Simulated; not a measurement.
Ideal-gas functions of `[SH][SnH]([Cl])[Cl]` at 600 K and 1 bar, from a frequency run at PBE0-D4/def2-TZVP.

Molar mass 223.7 g/mol, point group C1 (symmetry number 1), electronic degeneracy 1, moments of inertia 285.725, 295.83, 493.297 u Å². Harmonic wavenumbers (cm⁻¹, unscaled): 40, 103, 124, 127, 365, 379, 386, 548, 566, 725, 1974, 2701.

Use S(trans) = R[1.5 ln M + 2.5 ln T − 1.1517]; rotational temperatures θ = 24.2544 K / I; S(rot) = R[ln(√π/σ · √(T³/θAθBθC)) + 1.5]; for each mode x = 1.438777 ν̃/T, S = R[x/(eˣ − 1) − ln(1 − e⁻ˣ)] and H = RT x/(eˣ − 1); 1 cm⁻¹ = 0.0119627 kJ/mol; R = 8.31446 J/(mol·K).

**Question.** By hand: the entropy, in J/(mol·K).

**Answer.** Translation 190.9. Rotation: θ = 0.0849, 0.082, 0.0492 K, giving 130.2. Vibration, mode by mode: 27.81, 19.96, 18.43, 18.23, 9.68, 9.39, 9.25, 6.62, 6.38, 4.69, 0.42, 0.10, in all 131.0. Electronic 0.0. Sum 452.1 J/(mol·K).

**Question.** By hand: H − E and G − E in kJ/mol, counted from the electronic energy.

**Answer.** Zero-point energy ½ × 8038 × 0.0119627 = 48.1; thermal vibration 33.8; translation, rotation and pV give 4 RT = 20.0. H − E = 101.9 kJ/mol, and G − E = 101.9 − 600 × 452.1/1000 = -169.4 kJ/mol.

Vibration gives 29 % of the entropy, 84.4 J/(mol·K) of it from the modes under 150 cm⁻¹: soft modes count most, and the harmonic formula is weakest for them. The sum counts one conformer and one mirror image; others add a mixing term.

Wall-clock times of runs on this molecule (6 atoms): PBE0-D4/def2-TZVP relaxation, 45 s; PBE0-D4/def2-TZVP vibrational analysis, 50 s. They ran on one NVIDIA H100 GPU, with 2 threads of AMD EPYC 7R13. The hosts and some GPUs were shared, so the times are rough. The program was a development build.
